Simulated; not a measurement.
Spin states of [HfCl3(OSiH3)]+, started from a rough parent molecule geometry. Each multiplicity (2, 4) was relaxed separately from this start (or a copy with other small noise):

```xyz
9

Hf     0.3127     0.6372     1.2993
Cl     2.1139     1.6961     2.1527
Cl    -0.7906    -0.2318     3.0451
Cl    -1.0368     2.2252     0.4087
O      0.6556    -0.5710    -0.0582
Si    -0.1748    -0.8969    -1.4407
H     -1.5477    -1.2845    -1.0613
H      0.6212    -1.9764    -2.1352
H     -0.1536     0.4021    -2.2104
```

Charge 1. Energies are electronic, without zero-point terms. Only these multiplicities were tried. The multiplicity alone is fixed; the spatial state is the one that the search reached.

Problem. Give the order of the spin states from r2SCAN/def2-TZVP with def2 ECPs (unrestricted).

Solution. Doublet < quartet. The doublet lies lowest; the quartet follows 92.3 kcal/mol above it.

```tsv
state	ΔE (kcal/mol)	<S²>	point group	bonding	Hessian
doublet	0.0	0.76	Cs	centre tetrahedral (bonds: 3 Cl–Hf, 1 Hf–O, 3 H–Si, 1 O–Si)	minimum
quartet	92.3	3.76	Cs	centre four-coordinate with largest angles of 178° and 157°, trans Cl/Cl, Cl/O, with a short Cl···Cl contact of 2.68 Å (bonds: 3 Cl–Hf, 1 Hf–O, 3 H–Si, 1 O–Si)	very flat minimum (lowest mode 18 cm⁻¹; its symmetry is not resolved)
```

- doublet: distances Hf1–Cl2 2.330 Å, Hf1–Cl3 2.330 Å, Hf1–Cl4 2.319 Å, Hf1–O5 1.967 Å; angles at Hf1 106, 106, 110, 111, 111, 113°.
- quartet: distances Hf1–Cl2 2.362 Å, Hf1–Cl3 2.466 Å, Hf1–Cl4 2.498 Å, Hf1–O5 2.019 Å; angles at Hf1 65, 90, 92, 113, 157, 178°.

Spin–orbit coupling is left out, which matters for heavy atoms.
quartet: On the way the run lingered on a plateau 2.78 kcal/mol above its end.
